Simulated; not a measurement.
Reaction (ligand exchange at a B–C bond): `BC(C)(C)Cl` + `[NH2][GaH2]` → `B[NH][GaH2]` + `CC(C)Cl`

Computed with an electronic-structure code on PBE0-D4/def2-TZVP structures; ΔE is electronic, products minus reactants. CCSD(T)/CBS is the MP2 limit (def2-TZVPP, def2-QZVPP) plus CCSD(T) − MP2 in def2-TZVPP, frozen cores. DFT in def2-TZVPP. B3LYP here is the variant with VWN-RPA as its local correlation; programs differ in this. For Ga outer-core shells are correlated without core-valence functions, which leaves a few kJ/mol of doubt a bond. Scalar relativity is left out up to krypton. Close contacts that the SMILES don't draw, and that count in the energies: Cl···B 2.09 Å in `BC(C)(C)Cl`.

| species | B3LYP energy (Eh) |
| --- | --- |
| `BC(C)(C)Cl` | -604.26498 |
| `[NH2][GaH2]` | -1982.09895 |
| `B[NH][GaH2]` | -2007.58757 |
| `CC(C)Cl` | -578.82378 |

(1) Work out ΔE.

Largest T1 diagnostic among the species: 0.014.

Results:

(1) ΔE = (-2007.58757) + (-578.82378) − (-604.26498) − (-1982.09895) = -0.04742 Eh = -29.8 kcal/mol. CCSD(T)/CBS gives -27.8 kcal/mol.

In def2-TZVPP, CCSD(T) changes the Hartree–Fock value by +7.2 kcal/mol (the triples alone add +1.4 kcal/mol) and MP2 changes it by +7.7 kcal/mol. The D4 term adds +1.1 kcal/mol with B3LYP and +0.6 kcal/mol with PBE0; it sums over pairs of atoms, weighted by their polarisabilities, and B3LYP, whose exchange is more repulsive, gets the larger term. From PBE to PBE0 (25 % exact exchange), in def2-TZVPP and without D4, ΔE moves by −1.8 kcal/mol.

Wall-clock times of runs on species here (6 to 13 atoms): PBE0-D4/def2-TZVPP single point (4 runs), 0.45 to 4.1 s each on 2 to 4 threads; MP2/def2-QZVPP single point (3 runs), 17 to 32 s each on 2 to 4 threads; CCSD(T)/def2-QZVPP single point, 34 s on 4 threads; CCSD(T)/def2-TZVPP single point (4 runs), 2.7 s to 6.8 min each on 2 to 4 threads. They ran on AMD EPYC 9R45 or Arm Neoverse V1. The hosts were shared, so the times are rough. The program was a development build.
